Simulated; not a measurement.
Start from `O[Si@H](Cl)[Si@@H](O)F` and change one atom or group (the configuration at a centre changes too) to get `C=C[Si@H](O)[Si@@H](O)Cl`.

PBE0-D4/def2-TZVP geometries, multiplicity 1. Each molecule was computed in one conformer, which needn't be the lowest.

```json
{"property": "size of the dipole moment (PBE/def2-TZVPP) / D", "`O[Si@H](Cl)[Si@@H](O)F`": "1.58"}
{"property": "HOMO energy (PBE0/def2-TZVPP) / eV", "`O[Si@H](Cl)[Si@@H](O)F`": "-8.03"}
{"property": "HOMO–LUMO gap (ωB97M-V/def2-TZVPP) / eV", "`O[Si@H](Cl)[Si@@H](O)F`": "11.02"}
{"property": "HOMO–LUMO gap (PBE0/def2-TZVPP) / eV", "`O[Si@H](Cl)[Si@@H](O)F`": "7.23"}
{"property": "HOMO energy (ωB97M-V/def2-TZVPP) / eV", "`O[Si@H](Cl)[Si@@H](O)F`": "-10.09"}
{"property": "LUMO energy (B3LYP/def2-TZVPP) / eV", "`O[Si@H](Cl)[Si@@H](O)F`": "-1.00"}
```

Question: What does the change do to each property? (Estimate.)

Answer: Computed: 
```json
{"property": "size of the dipole moment (PBE/def2-TZVPP) / D", "`C=C[Si@H](O)[Si@@H](O)Cl`": "1.21", "shift": "-0.37"}
{"property": "HOMO energy (PBE0/def2-TZVPP) / eV", "`C=C[Si@H](O)[Si@@H](O)Cl`": "-7.55", "shift": "0.48"}
{"property": "HOMO–LUMO gap (ωB97M-V/def2-TZVPP) / eV", "`C=C[Si@H](O)[Si@@H](O)Cl`": "10.66", "shift": "-0.36"}
{"property": "HOMO–LUMO gap (PBE0/def2-TZVPP) / eV", "`C=C[Si@H](O)[Si@@H](O)Cl`": "6.69", "shift": "-0.54"}
{"property": "HOMO energy (ωB97M-V/def2-TZVPP) / eV", "`C=C[Si@H](O)[Si@@H](O)Cl`": "-9.63", "shift": "0.46"}
{"property": "LUMO energy (B3LYP/def2-TZVPP) / eV", "`C=C[Si@H](O)[Si@@H](O)Cl`": "-1.06", "shift": "-0.06"}
```

With PBE0 the HOMO rises by 0.48 eV and the LUMO falls by 0.06 eV, so the gap narrows by about 0.54 eV. PBE moves the HOMO by 0.40 eV and ωB97M-V by 0.46 eV. Dipoles are sizes alone; their direction can turn.

B3LYP here is the variant with VWN-RPA as its local correlation; programs differ in this.

Positive LUMOs are unbound, so they and the gaps depend on the basis.

Wall times of runs on species here (10 to 14 atoms): PBE0-D4/def2-TZVPP single point (2 runs), 1.9 to 5.5 s each on 2 to 4 threads, plus one NVIDIA H100 GPU for one of the runs; wB97M-V/def2-TZVPP single point (2 runs), 3.6 to 19 s each on 2 to 4 threads, plus one NVIDIA H100 GPU for one of the runs; B97M-V/def2-TZVPP single point, 16 s on 4 threads; PBE0-D4/def2-TZVP relaxation (2 runs), 37 to 61 s each on 2 to 4 threads, plus one NVIDIA H100 GPU for one of the runs; PBE0-D4/def2-TZVP vibrational analysis, 3.6 min on 4 threads. They ran on AMD EPYC 7R13 or Arm Neoverse V1. The hosts and some GPUs were shared, and the program was a development build.
